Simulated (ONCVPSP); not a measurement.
**Varying the ONCV potential for plutonium (Pu)**

Base potential:

| Item | Value |
| --- | --- |
| Element | plutonium (Pu) |
| Generator | ONCVPSP 4.0.1 |
| Type | optimised norm-conserving Vanderbilt (ONCV) |
| Functional | PBE |
| Relativity | scalar-relativistic |
| Frozen core | [Xe] 4f14 5d10 |
| Valence charge | 16 |
| Reference configuration | 5f6 6s2 6p6 7s1.5 (charge +0.5) |
| Partial waves | 6s+7s: rc 2.40 bohr, ncon 4, nbas 8, qcut 6 1/bohr, 2 projectors; 6p: rc 1.90 bohr, ncon 4, nbas 7, qcut 4.1 1/bohr, 2 projectors, debl 1 Ha; d scattering state at 0.42 Ha: rc 2.55 bohr, ncon 3, nbas 6, qcut 4.5 1/bohr, 2 projectors, debl 1 Ha; 5f: rc 1.30 bohr, ncon 4, nbas 8, qcut 9.4 1/bohr, 1 projector |
| Local potential | polynomial inside 0.95 bohr (lpopt 5, dvloc0 0 Ha) |
| Core correction | polynomial model core, fcfact 0.45 |

In the d channel the program set the typed energies aside and used 0.050, 1.050 Ha.

All-electron outer shells of the reference configuration (PBE, scalar-relativistic, ld1.x):

```csv
shell,level (eV),outermost node (bohr),outermost maximum (bohr)
6s,-51.98,0.75,1.29
6p,-25.35,0.85,1.56
7s,-6.30,1.69,3.38
5f,-4.90,0.42,0.99
```

Cutoffs, loose and tight: the cutoffs (Ha) at which the residual kinetic energy of the hardest occupied pseudo-wave falls to 1 and 0.1 mHa per electron. They do not see the model core or the augmentation charge, which bear on the density cutoff. Test errors are all-electron minus pseudo excitation energies from the reference, over the configurations 5f6 6s2 6p6 7s2; 5f6 6s2 6p6 7s1; 5f6 6s2 6p6 7s0; 5f6 6s2 6p6 7s1 7p1. A dash means not determined; rows that change the core or the reference have their own tests.

A true bound ghost makes a file unfit for plane-wave use even where its test errors are small: the radial tests pick states by their node count and pass the ghost by.

```tsv
change	outcome	cutoff, loose	cutoff, tight	bound ghosts	GHOST(+) flags above zero	largest test error (meV)
base	generated, projector energies reset by the program	69 Ha	155 Ha	s, p, d	s	-11
s: qcut 3.9; p: qcut 2.7; d: qcut 3; f: qcut 6.2	failed: ERROR pspot: first pseudo wave function has node, program will stop	–	–	–	–	–
s: qcut 5.1; p: qcut 3.5; d: qcut 3.8; f: qcut 8	generated, projector energies reset by the program	151 Ha	174 Ha	s, p, d	f	-11
s: qcut 7.8; p: qcut 5.3; d: qcut 5.9; f: qcut 12.2	failed: ERROR pspot: first pseudo wave function has node, program will stop	–	–	–	–	–
s: qcut 8.5; p: qcut 5.8; d: qcut 6.4; f: qcut 13.3	failed: ERROR pspot: first pseudo wave function has node, program will stop	–	–	–	–	–
```

**Question.** What comes out with this change to the base: s: qcut 5.6; p: qcut 3.8; d: qcut 4.2; f: qcut 8.8?

**Answer.** outcome: generated, projector energies reset by the program; cutoff, loose: 135 Ha; cutoff, tight: 163 Ha; bound ghosts: s, p, d; GHOST(+) flags above zero: s, f; largest test error (meV): -11.

**Question.** What comes out with this change to the base: s: qcut 6.5; p: qcut 4.5; d: qcut 4.9; f: qcut 10.2?

**Answer.** outcome: generated, projector energies reset by the program; cutoff, loose: 50 Ha; cutoff, tight: 130 Ha; bound ghosts: s, p, d; GHOST(+) flags above zero: none; largest test error (meV): -11.

Timing: 7 timed runs behind this (3 unconverged or failed) lasted 0.23 to 4.7 s of wall time each (median 4.6 s), on one thread (processor not recorded).
